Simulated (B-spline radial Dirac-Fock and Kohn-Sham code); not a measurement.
## Electron-impact ionisation of Au⁺

System: the Au⁺ ion, configuration [Xe] 4f14 5d10.

Input file task.json (cfg lists n, l and occupation; rrms is the nuclear radius in fm):

```json
{"items": [{
  "Z": 79,
  "q": 1,
  "cfg": [[1, 0, 2], [2, 0, 2], [2, 1, 6], [3, 0, 2], [3, 1, 6], [3, 2, 10], [4, 0, 2], [4, 1, 6], [4, 2, 10], [4, 3, 14], [5, 0, 2], [5, 1, 6], [5, 2, 10]],
  "A": 197,
  "rrms": 5.4371,
  "do": "impact",
  "T": [10.0, 15.0, 20.0, 30.0, 40.0, 50.0, 70.0, 100.0, 150.0, 200.0, 300.0, 500.0, 1000.0, 2000.0, 3000.0, 5000.0, 10000.0, 15000.0, 20000.0, 30000.0, 50000.0, 100000.0, 200000.0, 300000.0, 1000000.0],
  "ie": 20.203
}]}
```

Run with: `python xray2_run.py task.json out`

Level of theory: the relativistic binary-encounter-Bethe (RBEB) model with Dirac-Fock orbital kinetic energies; direct ionisation only; an atomic code on a B-spline grid. For shells bound by less than 100 eV the term U + B of the denominator is divided by n when n is 3 or more, and by 2 for n = 1, 2 in singly charged ions. Excitation-autoionisation and multiple ionisation are left out; it is a semi-empirical estimate, least reliable for totals near the maximum.

Orbital inputs (open shells are filled statistically over j, and the NIST value is set on the highest orbital of the configuration average):

| subshell | N | B (eV) | source of B | U (eV) |
| --- | --- | --- | --- | --- |
| 1s | 2 | 81265.0 | Dirac-Fock −ε | 112235.5 |
| 2s | 2 | 14489.9 | Dirac-Fock −ε | 26749.6 |
| 2p1/2 | 2 | 13866.6 | Dirac-Fock −ε | 26585.7 |
| 2p3/2 | 4 | 12027.8 | Dirac-Fock −ε | 19543.5 |
| 3s | 2 | 3493.8 | Dirac-Fock −ε | 8511.8 |
| 3p1/2 | 2 | 3215.2 | Dirac-Fock −ε | 8354.2 |
| 3p3/2 | 4 | 2803.9 | Dirac-Fock −ε | 6630.6 |
| 3d3/2 | 4 | 2347.4 | Dirac-Fock −ε | 6440.6 |
| 3d5/2 | 6 | 2259.8 | Dirac-Fock −ε | 6073.5 |
| 4s | 2 | 801.3 | Dirac-Fock −ε | 2736.0 |
| 4p1/2 | 2 | 681.5 | Dirac-Fock −ε | 2602.8 |
| 4p3/2 | 4 | 581.7 | Dirac-Fock −ε | 2114.7 |
| 4d3/2 | 4 | 385.7 | Dirac-Fock −ε | 1886.1 |
| 4d5/2 | 6 | 366.8 | Dirac-Fock −ε | 1779.8 |
| 4f5/2 | 6 | 113.6 | Dirac-Fock −ε | 1385.4 |
| 4f7/2 | 8 | 109.6 | Dirac-Fock −ε | 1350.0 |
| 5s | 2 | 135.8 | Dirac-Fock −ε | 626.9 |
| 5p1/2 | 2 | 95.29 | Dirac-Fock −ε | 534.1 |
| 5p3/2 | 4 | 78.18 | Dirac-Fock −ε | 421.1 |
| 5d3/2 | 4 | 21.96 | NIST ionisation energy + computed splitting | 235.3 |
| 5d5/2 | 6 | 20.20 | NIST ionisation energy | 211.6 |

Inner-shell cross sections in barn (the model is not trusted for the total of d- and f-block atoms):

| T (eV) | K | L1 | L2 | L3 | M4 | M5 |
| --- | --- | --- | --- | --- | --- | --- |
| 3000 | – | – | – | – | 1480 | 2840 |
| 5000 | – | – | – | – | 4710 | 8010 |
| 10000 | – | – | – | – | 6990 | 11500 |
| 15000 | – | 2.76 | 7.09 | 62.9 | 7090 | 11500 |
| 20000 | – | 31.1 | 38.4 | 153 | 6770 | 10900 |
| 30000 | – | 70.1 | 79.3 | 253 | 5990 | 9580 |
| 50000 | – | 101 | 110 | 316 | 4830 | 7670 |
| 100000 | 0.585 | 110 | 119 | 316 | 3440 | 5440 |
| 200000 | 3.12 | 103 | 110 | 281 | 2510 | 3960 |
| 300000 | 4.40 | 98.6 | 105 | 263 | 2180 | 3430 |
| 1e+06 | 7.96 | 99.5 | 105 | 257 | 1850 | 2900 |
